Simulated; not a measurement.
Reactions of `O[SiH](O)F`.

Calculated with an electronic-structure code (gas phase, PBE0-D4/def2-TZVP geometries, no zero-point term in ΔE). CCSD(T)/CBS adds triple-zeta CCSD(T) − MP2 to the extrapolated MP2 energy (def2 sets, frozen cores). Small cases extrapolate CCSD(T) itself. DFT in def2-TZVPP. No spin–orbit coupling; open shells (•) take unrestricted orbitals. def2 core potentials past Kr. For Ge, I, Se outer-core shells are correlated without core-valence functions, which leaves a few kJ/mol of doubt a bond. Scalar relativity is left out up to krypton. One conformer a species, not always the lowest.

```tsv
reaction	B2PLYP (kcal/mol)	PBE0-D4 (kcal/mol)	ωB97M-V (kcal/mol)	CCSD(T)/CBS(def2) (kcal/mol)
`O[SiH](O)F` + `[OH]`• → `O[Si](O)F`• + H₂O	-21.2	-22.6	-19.4	-22.1
`O[SiH](O)F` → H–F + `O[Si]O`	69.8	70.1	68.6	71.3
`O[SiH](O)F` + HI → `O[SiH](F)I` + H₂O	9.3	5.8	8.4	7.0
`O[SiH](O)F` + `[OH][GeH3]` → `O[SiH](F)[O][GeH3]` + H₂O	-4.1	-4.5	-4.6	-5.7
`O[SiH](O)F` + `C[SeH]` → `C[Se][SiH](O)F` + H₂O	14.8	10.8	13.4	12.1
`O[SiH](O)F` + `F[SiH2]N[SiH2]Cl` → `O[SiH](O)N[SiH2]F` + `F[SiH2]Cl`	3.2	3.1	2.7	3.0
`O[SiH](O)F` + `S[SiH2]Cl` → `O[SiH](O)S[SiH2]Cl` + H–F	24.1	18.6	21.8	20.8
`O[SiH](O)F` + `BO` → `BO[SiH](O)F` + H₂O	3.7	3.6	3.7	2.3
```

Largest T1 diagnostic: 0.015, for `O[Si]O`.

Extrapolated directly: `O[SiH](O)F` → H–F + `O[Si]O`.

Wall times of runs on species here: PBE0-D4/def2-TZVP vibrational analysis (17 runs), 0.8 s to 2.1 min each. They ran on 2 to 4 threads of various AMD EPYC, Arm Neoverse and Intel Xeon processors (where recorded), plus one NVIDIA H100 GPU for one of the runs. Some shared hosts and GPUs; development build.
